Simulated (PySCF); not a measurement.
Magnetic susceptibility: SMILES FC([C@]1(C)S[C@@H]1C#N)(F)F, C5H4F3NS

Geometry:
```
atom   x (Å)   y (Å)   z (Å)
  C1  -0.991  -1.376   0.121
  C2  -0.079  -0.192   0.329
  C3  -0.797   1.132   0.128
  F4  -1.936   1.180   0.834
  F5  -1.145   1.288  -1.162
  F6  -0.083   2.201   0.472
  S7   1.117  -0.235   1.681
  C8   1.348  -0.278  -0.126
  C9   2.001   0.826  -0.744
 N10   2.545   1.693  -1.253
 H11  -1.376  -1.370  -0.899
 H12  -0.450  -2.303   0.295
 H13  -1.833  -1.328   0.810
 H14   1.677  -1.240  -0.512
```

Computed with GIAO PBE/pcSseg-1 magnetisability, rotational g tensor and spin-rotation constants, non-relativistic, gas phase in PySCF 2.14.0. Geometry: GFN2-xTB.

**Question.** What are the magnetisability and the molar susceptibility?

**Answer.** Isotropic -1502 × 10⁻³⁰ J/T², or -90.4 × 10⁻⁶ cm³/mol; principal values -1710, -1420, -1375 × 10⁻³⁰ J/T², anisotropy 314 × 10⁻³⁰ J/T² (root of half the summed squared differences of the principal values). The susceptibility is in cgs units.

**Question.** Split it along the inertial axes a, b, c into diamagnetic and paramagnetic parts about the centre of mass, with the quadrupole moment.

**Answer.** 
```
axis  χ (10⁻⁶ cm³/mol)  diamagnetic (10⁻⁶ cm³/mol)  paramagnetic (10⁻⁶ cm³/mol)  summed x² of all electrons (Å²)  quadrupole Θ (D Å)
   a             -85.5                      -881.3                        795.8                            176.6               -3.58
   b             -97.6                     -1050.8                        953.3                            136.7               -3.58
   c             -88.2                     -1329.1                       1240.9                             71.1               +7.16
```
Anisotropies 2χaa − χbb − χcc = +14.8 and 2χbb − χaa − χcc = -21.4 × 10⁻⁶ cm³/mol. Θ is traceless in Buckingham's convention.

**Question.** And the rotational g tensor?

**Answer.** 
| axis | rotational constant (GHz) | g | nuclear part | electronic part |
| --- | --- | --- | --- | --- |
| a | 1.4621 | -0.0190 | 0.5277 | -0.5466 |
| b | 1.1721 | -0.0086 | 0.5163 | -0.5249 |
| c | 0.9014 | -0.0132 | 0.5122 | -0.5255 |

Asymmetric top; isotopes 12C, 19F, 1H, 14N, 32S; no vibrational averaging.

Time and hardware: the PySCF run behind this (14 atoms in its input) took 52 s of wall time on one thread of Arm Neoverse V2, with a peak memory of 0.71 GiB. The host was shared, so the time is rough.
